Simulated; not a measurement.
The numbers below are computed, except where a source is named.
Task: All-electron atom: Cm6+ in [Hg] 5f5 6p5 (not the ground configuration). Level of theory: Dirac Kohn-Sham, SOGGA, spin-unpolarised, spherical densities, finite nucleus; open shells fill j = l - 1/2 first; Fermi nuclear charge, rms radius 5.8153 fm (a radial shooting solver on a logarithmic mesh with Libxc functionals).

Spin-orbit splittings of the eigenvalues, e(l+1/2) - e(l-1/2), with zeta = 2 splitting/(2l+1) and mean radii in bohr:

shell  occ.  splitting (eV)  zeta (eV)  <r> j=l-1/2  <r> j=l+1/2
2p        6               ?          ?      0.04255      0.05334
3p        6            1103      735.6       0.1292       0.1486
3d       10           218.4      87.37       0.1278       0.1334
4p        6           294.0      196.0       0.2962       0.3337
4d       10           53.30      21.32       0.3287       0.3397
4f       14           14.40      4.113       0.3249       0.3302
5p        6           73.69      49.12       0.6341       0.7127
5d       10           11.13      4.452       0.7840       0.8104
5f        5           1.676     0.4789        1.080        1.100
6p        5           14.67      9.779        1.404        1.581
6d        0           1.754     0.7017        1.936        1.993
6f        0          0.2535    0.07243        2.968        2.996
7p        0           4.129      2.753        2.820        3.078

Estimate the 2p splitting.

Result: 4737 eV (zeta = 3158 eV).

The run behind this took 0.27 s on one thread (processor not recorded).
